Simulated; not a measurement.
Kinetic energies: the exact non-interacting value of the Kohn-Sham orbitals and orbital-free approximations, in hartree. Species: Ar [Ar]; Eu2+ [Xe] 4f7; Al2+ [Ne] 3s1; No+ [Rn] 5f14 7s1; P [Ne] 3s2 3p3. Method: non-relativistic Kohn-Sham, exchange-only LDA, spin-polarised, spherical densities, point nucleus; computed with a radial shooting solver on a logarithmic mesh with Libxc functionals. Every spin shell is full or empty, so the densities are truly spherical. Functionals are evaluated on that one density, not self-consistently.

functional,Ar,Eu2+,Al2+,No+,P
exact,524.517,10413.3,239.525,32772.1,338.889
Thomas-Fermi,487.45,9890.8,220.99,31377,313.84
von Weizsacker,306.00,4005.9,155.43,10681,209.47
TF + vW,793.45,13897,376.42,42058,523.31
TF + vW/9,521.45,10336,238.26,32564,337.11
LC94,525.24,10412,239.80,32784,339.44
Perdew 92,521.52,10337,238.30,32566,337.16
PG1,647.11,11834,304.59,36472,424.83
DePristo-Kress,524.86,10392,239.55,32707,339.05
Ernzerhof,524.39,10361,240.11,32624,339.29

Timing: 5 timed runs behind this took 0.12 to 0.37 s of wall time each (median 0.13 s), on one thread (processor not recorded).
